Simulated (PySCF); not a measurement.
Lowest triplet excitation (TDA) (eV) of eight silicon and germanium compounds: TDA-PBE beside TDA-ωB97X, computed with PySCF for isolated molecules in the bases named; differences from unrounded values. The eight are the first of their class met in an unordered collection, after screening for sound electronic states; none was chosen by its value. Each molecule has one DFT geometry for both levels.

```
molecule                                                          basis  TDA-ωB97X  TDA-PBE  difference
------------------------------------------------------------  ---------  ---------  -------  ----------
SiFCl2Br, SMILES F[Si](Cl)(Cl)Br                              def2-SVPD       6.69     5.75       -0.94
Ge(F)(Cl)2(Me) (CH3Cl2FGe), SMILES [Cl][Ge]([CH3])([Cl])[F]   def2-SVPD       6.64        …           …
ClH6NSi2, SMILES [SiH2]([SiH2]Cl)N                            def2-SVPD       5.16        …           …
BH6NO2Si, SMILES OB(O)[SiH2]N                                 def2-SVPD       5.51     4.79       -0.72
C₂H₁₀N₂Si₂, SMILES C/C(=N\[SiH3])[SiH2]N                      def2-SVPD       3.22        …           …
C₃H₁₂OSi₂, SMILES C(C)[SiH2]C[SiH2]O                          def2-SVPD       7.14     5.92       -1.22
disilanyl(fluoro)silane (FH₇Si₃), SMILES F[SiH2][SiH2][SiH3]  def2-SVPD       5.50     4.86       -0.64
H6O2P2Si, SMILES O[Si](O)(P)P                                 def2-SVPD       5.61     4.93       -0.69
```

### Question
Complete the blanks. (The exact figures need the calculation; the answer reports its results.)

### Answer

- ClH6NSi2, SMILES [SiH2]([SiH2]Cl)N, TDA-PBE: 4.16
- ClH6NSi2, SMILES [SiH2]([SiH2]Cl)N, difference: -1.00
- C₂H₁₀N₂Si₂, SMILES C/C(=N\[SiH3])[SiH2]N, TDA-PBE: 2.94
- C₂H₁₀N₂Si₂, SMILES C/C(=N\[SiH3])[SiH2]N, difference: -0.27
- Ge(F)(Cl)2(Me) (CH3Cl2FGe), SMILES [Cl][Ge]([CH3])([Cl])[F], TDA-PBE: 5.56
- Ge(F)(Cl)2(Me) (CH3Cl2FGe), SMILES [Cl][Ge]([CH3])([Cl])[F], difference: -1.08

TDA-PBE lies below TDA-ωB97X in 8 and above it in 0 of the eight; the mean signed difference is -0.82 and the largest -1.22 eV.
